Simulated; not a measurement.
All-electron atom: the bohrium ion Bh12+ in [Rn] 5f9. All-electron calculation, Dirac Kohn-Sham, OLYP, spin-unpolarised, spherical densities, finite nucleus; open shells fill j = l - 1/2 first; Fermi nuclear charge, rms radius 5.97 fm (estimated from 0.836 A^(1/3) + 0.57 fm). Program: a radial shooting solver on a logarithmic mesh with Libxc functionals.

Normalised radial functions P(r) = r R(r) (large component), r in bohr:

```
   r/bohr * 6p1/2 (the largest magnitude, 1.15, reaches the edge; | marks zero)
 0.001267                             |*
  0.00169                             |*
 0.002254                             | *
 0.002982                             | *
 0.003977                             |  *
 0.005263                             |  *
 0.007019                             |   *
 0.009287                             |    *
  0.01239                             |     *
  0.01639                             |     *
  0.02186                             |     *
  0.02916                             |   *
  0.03858                             *
  0.05145                        *    |
  0.06808                     *       |
   0.0908                      *      |
   0.1201                             *
   0.1602                             |         *
    0.212                             |         *
   0.2828                           * |
   0.3771             *               |
    0.499                  *          |
   0.6656                             |         *
   0.8806                             |                          *
    1.175                             |                        *
    1.554                             |            *
    2.073                             |  *
    2.743                             *
    3.658                             *
```

6p1/2: eigenvalue -259.29 eV, 4 radial nodes at r = 0.0394, 0.119, 0.273, 0.589 bohr, <r> = 1.03 bohr, 90 % of the charge inside 1.44 bohr.

The run behind this took 0.26 s of wall time on one thread (processor not recorded).
